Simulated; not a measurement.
Ts, 117 electrons, occupied as [Rn] 5f14 6d9.5 7s1.5 7p6 (fractional occupations, a model configuration). Calculated with a radial shooting solver on a logarithmic mesh with Libxc functionals: Dirac Kohn-Sham, BLYP, spin-unpolarised, spherical densities, finite nucleus; open shells are shared between the two j in proportion to 2j + 1; Fermi nuclear charge, rms radius 6.13 fm (estimated from 0.836 A^(1/3) + 0.57 fm).

Radial electron density D(r) = 4 pi r^2 rho(r):

r (bohr),D(r) (e/bohr)
0.0004298,43.26
0.0005919,60.73
0.0008151,83.04
0.001122,110.4
0.001546,141.9
0.002129,175.0
0.002932,204.6
0.004037,223.5
0.005515,224.9
0.007595,208.9
0.01046,188.0
0.0144,186.4
0.01984,214.1
0.02732,238.9
0.03762,220.8
0.05181,200.7
0.07135,235.3
0.09825,231.1
0.1353,176.0
0.1863,193.7
0.2566,150.1
0.3534,84.97
0.4866,83.57
0.6702,54.41
0.9156,30.40
1.261,17.17
1.736,8.513
2.391,4.041
3.293,1.673
4.535,0.4718
6.245,0.07073
8.6,0.004326

D(r) has 5 maxima, at r = 0.00485, 0.0282, 0.0831, 0.195, 0.449 bohr, and minima at 0.0126, 0.0498, 0.143, 0.383 bohr, inside which lie 2.34, 10.40, 30.26, 63.86 electrons.

Timing: the run behind this took 0.28 s (wall time) on one thread (processor not recorded).
